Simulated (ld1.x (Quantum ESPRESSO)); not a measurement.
Configuration tests for Lr (TM)

```
Element                 : lawrencium (Lr)
Generator               : ld1.x (Quantum ESPRESSO) 7.5
Type                    : norm-conserving Troullier–Martins (Kleinman–Bylander form)
Functional              : PBE
Relativity              : fully relativistic
Frozen core             : [Xe] 4f14 5d10
Valence charge          : 25
Reference configuration : 5f14 6s2 6p6 6d0 7s0 7p0 (charge +3)
Partial waves           : 6s (bound): rc 1.30 bohr; 6d (bound, empty): rc 3.25 bohr; 5f (bound): rc 1.50 bohr; 6p (bound): rc 1.50 bohr
Local potential         : the p channel
Core correction         : none
```

Open shells are filled in proportion to 2j + 1 (rel_dist='average').

Energies are relative to the spin-unpolarised reference configuration 5f14 6s2 6p6 6d0 7s0 7p0; without spin polarisation the order of configurations can differ from experiment. Not all tests gave a result: 3 of 7 tests not solved or not reliable. Left out of the table: 5f14 6s2 6p6 6d0 7s2 7p1 (pseudo-atom not self-consistent, printed error -5832 eV); 5f14 6s2 6p5 6d0 7s2 7p1 (solver errors, printed error -56.7 eV); 5f14 6s2 6p6 6d0 7s0 7p3 (solver errors, printed error -25.6 eV). The p channel is local and has no spin–orbit splitting in the pseudo-atom. The frozen-core shift is the all-electron ΔE with the core orbitals held at their reference shape minus the fully relaxed ΔE.

**Question.** Give the all-electron excitation energy and the error of the potential for: 5f14 6s2 6p6 6d0 7s2 7p0; 5f14 6s2 6p6 6d0 7s1 7p0; 5f14 6s2 6p6 6d1 7s1 7p0; 5f13 6s2 6p6 6d1 7s2 7p0.

**Answer.**

```csv
valence configuration,charge,ΔE all-electron (eV),error AE − PS (meV),frozen-core shift (meV)
5f14 6s2 6p6 6d0 7s2 7p0,+1,-36.704,+309,0.0
5f14 6s2 6p6 6d0 7s1 7p0,+2,-21.885,+189,+0.2
5f14 6s2 6p6 6d1 7s1 7p0,+1,-33.198,+154,+0.5
5f13 6s2 6p6 6d1 7s2 7p0,+1,-23.465,+359,+45
```

Levels in the configuration 5f14 6s2 6p6 6d1 7s1 7p0:

```csv
level,all-electron (eV),pseudo (eV)
5f j=5/2,-19.708,-19.653
5f j=7/2,-17.059,-17.004
6s j=1/2,-77.295,-77.226
6p j=1/2,-51.049,-37.306
6p j=3/2,-32.644,-37.306
6d j=3/2,-7.881,-7.854
6d j=5/2,-7.060,-7.036
7s j=1/2,-10.973,-11.096
```

These tests converged, but a pseudo level misses the all-electron one widely, so the file describes the atom poorly there or has found another state: 5f14 6s2 6p6 6d0 7s2 7p0: 6p by 13.9 eV; 5f14 6s2 6p6 6d0 7s1 7p0: 6p by 13.9 eV; 5f14 6s2 6p6 6d1 7s1 7p0: 6p by 13.7 eV; 5f13 6s2 6p6 6d1 7s2 7p0: 6p by 14.5 eV.

A Bessel basis up to 400 Ry misses an occupied level by 0.04 Ry, so cutoffs and ghosts were not judged. The potential misses its own reference levels by up to 13.9 eV, so it is not fit for use.

Run time: the run behind this took 9.7 s on one thread (processor not recorded).
